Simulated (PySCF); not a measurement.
Two-component Hartree-Fock for Hs¹⁰⁰⁺ (hassium, charge +100)

Start: [He] 2s2 2p4; 2p1/2 filled at m_j = -1/2, +1/2; 2p3/2 filled at m_j = +1/2, +3/2. Calculated with PySCF 2.14 in an uncontracted even-tempered set (15 s from 120 bohr⁻², ratio 2.4; 14 p from 150 bohr⁻², ratio 2.4; 5 d from 490 bohr⁻², ratio 2.6; 4 f from 740 bohr⁻², ratio 2.6): generalised Hartree-Fock with the X2C-1e Hamiltonian and a Gaussian nucleus; one run each with spin-orbit coupling (SO) switched off, then screened by Boettger's factors.

| spinor shell | electrons | ε, spin-free (eV) | ε, screened SO (eV) | weight of nominal j (screened SO) | rms radius, screened SO (bohr) |
| --- | --- | --- | --- | --- | --- |
| 1s1/2 | 2 | -187560.2 | -187272.4 | 1.000 | 0.0116 |
| 2s1/2 | 2 | -47012.8 | -46927.3 | 1.000 | 0.0466 |
| 2p1/2 | 2 | -39219.3 | -46222.7 | 1.000 | 0.0381 |
| 2p3/2 | 2 | -39219.3 | -37064.2 | 1.000 | 0.0493 |

```
   quantity     spin-free   screened SO
E (hartree)  -23779.16062  -24144.77312
        M_J             2             2
       ⟨J²⟩         6.000         6.000
       ⟨L²⟩         2.000         3.432
       ⟨S²⟩         2.000         1.450
```

Each row is a mean over spinors that exchange with the open shell spreads, by up to 146.56 eV (2s1/2).

Breit and QED terms are absent; they matter most for the inner s and p1/2 levels.

Densities and radii are taken from the X2C orbitals without a picture-change correction, which distorts them close to the nucleus.

Without spin-orbit coupling the j labels of p, d and f shells carry no meaning; the spin-free column gives the mean over the occupied spinors of each nl shell.

Time and hardware: of two timed runs behind this, the shorter took 3.7 s of wall time and the longer 7.5 s, on one thread of Arm Neoverse V2. The hosts were shared with other jobs. Work shared with other runs, such as the integrals, isn't counted.
